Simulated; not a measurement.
The numbers below are computed, except where a source is named.
Species: the oxygen ion O2+. Configuration: [He] 2s2 2p2.

Level of theory: scalar-relativistic Kohn-Sham, LDA (Slater exchange, Perdew-Wang correlation), spin-polarised, spherical densities, finite nucleus; open shells are filled with parallel spins first; Fermi nuclear charge, rms radius 2.6991 fm (a radial shooting solver on a logarithmic mesh with Libxc functionals).

Energy parts (hartree):
part                      energy
total                  -72.76337
kinetic                 72.59128
electron-nucleus      -165.24177
Hartree                 26.75857
exchange-correlation    -6.87146

Orbitals (lengths in bohr, moments of r in powers of bohr; <r^-3> diverges for s and p1/2):
orbital  occ.  eigenvalue (hartree)  <r^-3>   <1/r>
1s up       1             -20.36812       -   7.588
1s down     1             -20.29331       -   7.608
2s up       1              -2.19415       -   1.422
2s down     1              -2.03013       -   1.383
2p up       2              -1.65885   7.435   1.327
2p down     0              -1.48564   6.955   1.283
3s up       0              -0.52806       -  0.4574
3s down     0              -0.50316       -  0.4394
3p up       0              -0.41428   1.049  0.4083
3p down     0              -0.39220  0.9767  0.3908

The highest occupied level is 2p up at -45.140 eV. The density falls to 0.001 e/bohr^3 at r = 2.56 bohr.

Run time: the calculation behind this needed 0.07 s of wall time on one thread (processor not recorded).
